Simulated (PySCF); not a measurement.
A GIAO shielding run with PySCF 2.14.0 with density-fitted response routines (density fitting, scalar relativity only through the core potential, gas phase) on SMILES C[CH2][In]([Br])[CH2]C, C₄H₁₀BrIn:

```
$ OMP_NUM_THREADS=1 python probes_run.py task.json out

{"job": {"kind": "nmr", "xc": "KT2", "basis": {"default": "pcSseg-1", "In": "def2-TZVP"}, "pop": false}, "charge": 0, "multiplicity": 1}
In     0.051778     0.073444    -0.000668
C      2.111397    -0.537834     0.277037
C      2.250730    -1.995597     0.692411
H      2.581788     0.147599     0.999587
H      2.601377    -0.350389    -0.693736
H      3.309959    -2.301265     0.730486
H      1.821366    -2.183452     1.688800
H      1.731600    -2.671353    -0.004108
C     -1.316736     1.751703    -0.074676
C     -2.639203     1.422044    -0.752176
H     -0.798285     2.591978    -0.563650
H     -1.468673     2.051273     0.976467
H     -3.340175     2.271959    -0.694667
H     -2.507609     1.178618    -1.817809
H     -3.130489     0.551752    -0.291625
Br    -1.293187    -2.034438    -0.405230
```

Hardware: 1 thread of an AMD EPYC, shared host.

(1) How large is the calculation?

(2) How long does it take, and how much memory does it need?

(3) And these other runs on the same molecule and hardware: GIAO shielding at PBE0/pcSseg-1 (def2-TZVP on In)?

## Answers

(1) 90 electrons, 209 basis functions and 1133 auxiliary functions.

(2) 2.6 min of wall time, with 15 SCF cycles; peak memory 1.1 GiB. Times on a shared host scatter by some tens of per cent.

(3) PBE0/pcSseg-1 (def2-TZVP on In): 209 functions, 120 s.
